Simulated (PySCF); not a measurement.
This PySCF input asks for the NMR shieldings of `CCCC(=O)[SiH2]C#[C][GeH3]`, C₆H₁₂GeOSi; the geometry comes from GFN2-xTB.

```python
import basis_set_exchange as bse
import numpy as np
from pyscf import gto, dft
from pyscf.prop import nmr

atoms = """
C    -2.351146    1.375554    0.994527
C    -1.314007    0.414675    0.426243
C    -1.978758   -0.749424   -0.307727
C    -0.971863   -1.728208   -0.862061
O    -1.032555   -2.911406   -0.613645
Si    0.438158   -1.079556   -2.011029
C     1.741256   -0.421967   -0.873944
C     2.573132   -0.005815   -0.096664
Ge    3.857502    0.652382    1.128205
H    -1.862136    2.193956    1.516791
H    -3.005016    0.862910    1.696723
H    -2.963967    1.792283    0.198134
H    -0.654869    0.952098   -0.259407
H    -0.695818    0.021533    1.236154
H    -2.552374   -0.361927   -1.155136
H    -2.663068   -1.278333    0.360689
H    -0.076642    0.016750   -2.841535
H     0.952190   -2.202040   -2.791046
H     3.143912    1.245992    2.296309
H     4.728020   -0.470320    1.577473
H     4.679130    1.697804    0.453027
"""
names = dict.fromkeys(["C", "O", "Si", "Ge", "H"], "pcSseg-1")
basis = {el: gto.basis.parse(bse.get_basis(n, elements=[el], fmt="nwchem")) for el, n in names.items()}
mol = gto.M(atom=atoms, basis=basis, charge=0, verbose=0)
mf = dft.RKS(mol, xc="PBE0")
mf.grids.level = 2
mf.grids.alignment = dft.numint.BLKSIZE   # the property module wants whole blocks of grid points
mf.conv_tol = 1e-9
mf.kernel()

calc = nmr.RKS(mf)   # GIAO
C = mf.mo_coeff
Co = C[:, mf.mo_occ > 0]
resp = mf.gen_response(singlet=True, hermi=2)
def vind(x):   # induced exchange potential for any number of trial vectors
    d = np.einsum("pi,xij,qj->xpq", C, 2 * x.reshape(-1, C.shape[1], Co.shape[1]), Co, optimize=True)
    return np.einsum("xpq,pi,qj->xij", resp(d - d.transpose(0, 2, 1)), C, Co, optimize=True).ravel()
mo1, _ = nmr.rhf.solve_mo1(calc, with_cphf=vind)
sigma = calc.kernel(mo1)
for i, s in enumerate(sigma):   # ppm
    w = np.linalg.eigvalsh((s + s.T) / 2)
    print("%2d %-2s iso %8.1f  s11 %8.1f  s22 %8.1f  s33 %8.1f" % (i, mol.atom_pure_symbol(i), w.mean(), *w))
```

Question: What does it print?

Answer: 
```
 0 C  iso    169.6  s11    160.2  s22    161.7  s33    186.9
 1 C  iso    162.4  s11    158.1  s22    159.6  s33    169.5
 2 C  iso    125.3  s11     93.6  s22    115.5  s33    166.9
 3 C  iso    -54.2  s11   -138.2  s22   -114.8  s33     90.4
 4 O  iso   -512.5  s11  -1356.8  s22   -500.6  s33    319.9
 5 Si iso    439.2  s11    397.0  s22    438.7  s33    481.9
 6 C  iso     72.9  s11    -26.8  s22    -21.9  s33    267.5
 7 C  iso     69.4  s11    -26.0  s22    -22.1  s33    256.3
 8 Ge iso   1617.2  s11   1588.7  s22   1591.6  s33   1671.1
 9 H  iso     30.2  s11     25.4  s22     28.2  s33     37.0
10 H  iso     30.7  s11     26.3  s22     28.6  s33     37.1
11 H  iso     30.7  s11     26.7  s22     28.6  s33     36.8
12 H  iso     29.4  s11     25.2  s22     27.2  s33     36.0
13 H  iso     30.1  s11     26.2  s22     28.9  s33     35.3
14 H  iso     29.2  s11     26.6  s22     28.5  s33     32.5
15 H  iso     29.3  s11     26.2  s22     29.0  s33     32.8
16 H  iso     26.9  s11     24.3  s22     25.9  s33     30.5
17 H  iso     27.6  s11     24.5  s22     25.3  s33     32.9
18 H  iso     27.8  s11     20.6  s22     23.8  s33     39.0
19 H  iso     27.8  s11     20.8  s22     22.9  s33     39.7
20 H  iso     27.8  s11     20.9  s22     22.9  s33     39.6
```

These numbers come from an equivalent density-fitted implementation of the same equations, which agrees with the script to about 0.01 ppm for H and up to a few tenths of a ppm for heavy atoms, so last digits may differ.

Relativistic effects, spin–orbit coupling among them, are left out; they matter for Ge and for the light atoms bonded to it.

Size and cost of the density-fitted run: 244 basis functions, 91 s wall time on 1 thread of an Arm Neoverse V1, shared host; peak memory 1.2 GiB.
